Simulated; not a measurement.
Results of a calculation; reference values are marked as such.
The neptunium ion Np79+, 14 electrons, occupied as [Ne] 3s2 3p2. Code: a radial shooting solver on a logarithmic mesh with Libxc functionals. Model: scalar-relativistic Kohn-Sham, exchange-only LDA, spin-polarised, spherical densities, point nucleus; open shells are filled with parallel spins first (spin-orbit coupling, left out, can overturn this in heavy ions).

Normalised radial functions P(r) = r R(r), r in bohr:

| r | 3s up | 3s down |
|---|---|---|
| 0.001133 | 0.6848 | 0.6846 |
| 0.001406 | 0.7765 | 0.7763 |
| 0.001745 | 0.8730 | 0.8729 |
| 0.002165 | 0.9710 | 0.9708 |
| 0.002666 | 1.0615 | 1.0612 |
| 0.003309 | 1.1436 | 1.1434 |
| 0.004107 | 1.2024 | 1.2022 |
| 0.005056 | 1.2228 | 1.2225 |
| 0.006275 | 1.1878 | 1.1875 |
| 0.007788 | 1.0737 | 1.0734 |
| 0.009589 | 0.8681 | 0.8678 |
| 0.0119 | 0.5380 | 0.5377 |
| 0.01477 | 0.0849 | 0.0846 |
| 0.01833 | -0.4696 | -0.4698 |
| 0.02257 | -1.0415 | -1.0415 |
| 0.02801 | -1.5653 | -1.5651 |
| 0.03477 | -1.8588 | -1.8583 |
| 0.0428 | -1.7577 | -1.7569 |
| 0.05312 | -1.1321 | -1.1306 |
| 0.06593 | 0.0014 | 0.0035 |
| 0.08118 | 1.3403 | 1.3424 |
| 0.1007 | 2.5466 | 2.5473 |
| 0.125 | 3.0977 | 3.0965 |
| 0.1552 | 2.7976 | 2.7963 |
| 0.1911 | 1.9419 | 1.9424 |
| 0.2371 | 0.9826 | 0.9845 |
| 0.2943 | 0.3480 | 0.3496 |
| 0.3624 | 0.0856 | 0.0863 |
| 0.4497 | 0.0120 | 0.0122 |

3s up: eigenvalue -11973.9 eV, 2 radial nodes at r = 0.0153, 0.0659 bohr, <r> = 0.136 bohr, 90 % of the charge inside 0.198 bohr. 3s down: eigenvalue -11938.7 eV, 2 radial nodes at r = 0.0153, 0.0659 bohr, <r> = 0.136 bohr, 90 % of the charge inside 0.198 bohr.

Run time: the run behind this took 0.11 s on one thread (processor not recorded).
